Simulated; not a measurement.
Dy3+, 63 electrons, occupied as [Xe] 4f7 5f2 (not the ground configuration).

All-electron calculation, scalar-relativistic Kohn-Sham, PBE, spin-polarised, spherical densities, point nucleus; open shells are filled with parallel spins first (spin-orbit coupling, left out, can overturn this in heavy ions). Program: a radial shooting solver on a logarithmic mesh with Libxc functionals.

Energy parts (hartree):
total: -12153.4411
kinetic: 13114.2068
electron-nucleus: -29610.2098
Hartree: 4603.5280
exchange-correlation: -260.9661

Orbitals (lengths in bohr, moments of r in powers of bohr; r(max) is where P^2 peaks):
orbital  occ.  eigenvalue (hartree)   r(max)      <r^4>      <r^2>
1s down     1             -1974.251  0.01337  9.910e-07  0.0006092
1s up       1             -1974.251  0.01337  9.910e-07  0.0006092
2s up       1             -330.6399  0.07603  0.0001559   0.009520
2s down     1             -330.6372  0.07603  0.0001559   0.009520
2p up       3             -293.5909  0.06169  0.0001175   0.007709
2p down     3             -293.5890  0.06169  0.0001175   0.007709
3s up       1             -75.49121   0.2155   0.005969    0.06292
3s down     1             -75.36982   0.2154   0.005944    0.06279
3p up       3             -64.12071   0.2118   0.006284    0.06322
3p down     3             -63.99974   0.2116   0.006251    0.06307
3d up       5             -49.49111   0.1731   0.004977    0.05295
3d down     5             -49.39869   0.1729   0.004940    0.05276
4s up       1             -16.84980   0.4933     0.1428     0.3140
4s down     1             -16.58789   0.4932     0.1432     0.3143
4p up       3             -13.08486   0.5148     0.1860     0.3536
4p down     3             -12.82715   0.5147     0.1870     0.3543
4d up       5              -7.95596   0.5319     0.2797     0.4174
4d down     5              -7.70333   0.5318     0.2847     0.4200
5s up       1              -3.59881    1.114      3.927      1.652
5s down     1              -3.48041    1.126      4.123      1.692
5p up       3              -2.59850    1.240      6.699      2.131
5p down     3              -2.50589    1.256      7.047      2.187
4f up       7              -2.32008   0.5213     0.9151     0.6461
4f down     0              -2.08452   0.5239      1.068     0.6867
5d up       0              -1.35333    1.552      22.32      3.754
5d down     0              -1.29082    1.573      22.75      3.819
6s up       0              -1.11540    2.567      100.6      8.495
6s down     0              -1.04997    2.575      93.94      8.250
6p up       0              -0.86971    3.029      183.2      11.49
5f up       2              -0.51213    3.215      331.4      14.64
6f up       0              -0.27748    7.069       4207      54.63

The highest occupied level is 5f up at -13.936 eV. The configuration is held as typed, so some empty levels lie below it. Spin moment in Bohr magnetons: 9. Summed over all electrons, <r^2> = 58.15 bohr^2, which gives a Langevin (diamagnetic) susceptibility term of -46.1 x 10^-6 cm^3/mol. The density falls to 0.001 e/bohr^3 at r = 4.89 bohr.

Cost: the run behind this took 0.36 s of wall time on one thread (processor not recorded).
